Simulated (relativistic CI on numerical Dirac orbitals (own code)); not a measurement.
# Pa³⁵⁺: sensitivity of the levels to the model

Base calculation: Dirac-Coulomb-Breit CI, separate exchange-only KLI orbitals for each configuration, a model potential for QED, unscaled Slater integrals.

Configuration list (outside the closed core [Ar] 3d10): 4s2 4p6 4d10 4f10, 4s2 4p6 4d9 4f11, 4s2 4p6 4d10 4f9 5s, 4s2 4p6 4d8 4f12, 4s2 4p6 4d10 4f8 5s2, 4s2 4p5 4d10 4f11, 4s 4p6 4d10 4f11, 4s2 4p4 4d10 4f12, 4s2 4p6 4d10 4f9 6s, 4p6 4d10 4f12, 4s 4p6 4d9 4f12, 4s 4p5 4d10 4f12, 4p6 4d10 4f11 5s. Levels of other configurations are missing.

Variants: (1) only the first configuration; (2) non-relativistic limit. Shifts of the energy above 4s2 4p6 4d10 4f10 5I_8, in cm⁻¹, for the lowest level and the first level of each name with at least 55 % of one term (blank where a level changes its place among those of its configuration and J or its character, or is not in the variant):

```tsv
Level	Base	Δ(1)	Δ(2)
4s2 4p6 4d10 4f10 5I_8	0.0	0.0	0.0
4s2 4p6 4d10 4f10 5I_7	79514.5	-129.7	-79514.4
4s2 4p6 4d10 4f10 3L_9	140375.5	-1250.2	-62197.2
4s2 4p6 4d10 4f10 3M_10	162514.9	-2158.6	-68372.1
4s2 4p6 4d10 4f10 3P_0	175221.8	+8334.8	-94866.4
4s2 4p6 4d10 4f10 5G_4	235394.4	+4010.1	
4s2 4p6 4d10 4f10 3M_9	241756.6	-1890.3	-147613.8
```

At this charge energies of transitions that change n are usually good to better than 1 %, and those within a shell (Δn = 0) to a few per cent. Terms inside the open d or f shell come out 10 to 20 % too wide with unscaled integrals.

Ionisation energy from the two ground configurations alone: base 1475.06 eV. The NIST ASD value (theoretical) is 1450 eV.

LS names give the leading component of a level, which can be under half, so a name can repeat, a term be missing and a line seem to break the LS rules.

Run times: 3 timed runs behind this took 0.17 to 2.5 s of wall time each, on one thread (processor not recorded).
